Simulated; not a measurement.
Values are calculated unless marked as measured or tabulated.
Ionisation ladder of fluorine, from F I to F IX. Each ion is in the ground configuration listed by NIST, and IE = E(next ion) - E(this ion), with E = 0 for the bare nucleus. Level of theory: scalar-relativistic Kohn-Sham, PBEsol, spin-polarised, spherical densities, finite nucleus; open shells are filled with parallel spins first; Fermi nuclear charge, rms radius 2.8976 fm (a radial shooting solver on a logarithmic mesh with Libxc functionals).

species  configuration  E (hartree)  IE, Delta-SCF (eV)  -e(HOMO) (eV)     HOMO  <r> HOMO (bohr)  IE, NIST (eV)       kind  error (eV)
F I       [He] 2s2 2p5    -99.46302              17.742         10.157  2p down             1.13         17.423       exp.      +0.319
F II      [He] 2s2 2p4    -98.81100              34.755         25.840  2p down             1.01         34.971       exp.      -0.216
F III     [He] 2s2 2p3    -97.53379              62.993         51.458    2p up            0.881         62.708  semi-emp.      +0.285
F IV      [He] 2s2 2p2    -95.21884              87.655         74.950    2p up            0.819          87.18  semi-emp.      +0.480
F V       [He] 2s2 2p1    -91.99760              114.21         100.69    2p up            0.768         114.25  semi-emp.        0.0
F VI          [He] 2s2    -87.80058              155.18         143.76       2s            0.805         157.16       exp.        -2.0
F VII         [He] 2s1    -82.09774              185.19         173.41    2s up            0.775         185.19       exp.        0.0
F VIII            [He]    -75.29214              950.14         897.97       1s            0.175         953.90     theory        -3.8
F IX               1s1    -40.37503              1098.7         1043.1    1s up            0.167         1103.1     theory        -4.5

Reference values: NIST Atomic Spectra Database (exp. = measured, semi-emp. = semi-empirical, theory = theoretical value adopted there). Errors are taken from the NIST values before rounding. The ionisation energy per charge of the ion left behind rises most, in proportion, at F VIII ([He]), from 26.456 to 118.77 eV. Against the entries that are not theoretical the mean signed error is +0.1 % and the largest +1.8 %. Open shells are spherical and high-spin; term and fine-structure splittings are not resolved.

Timing: 9 timed runs behind this took 0.04 to 5.4 s of wall time each (median 0.09 s), on one thread (processor not recorded).
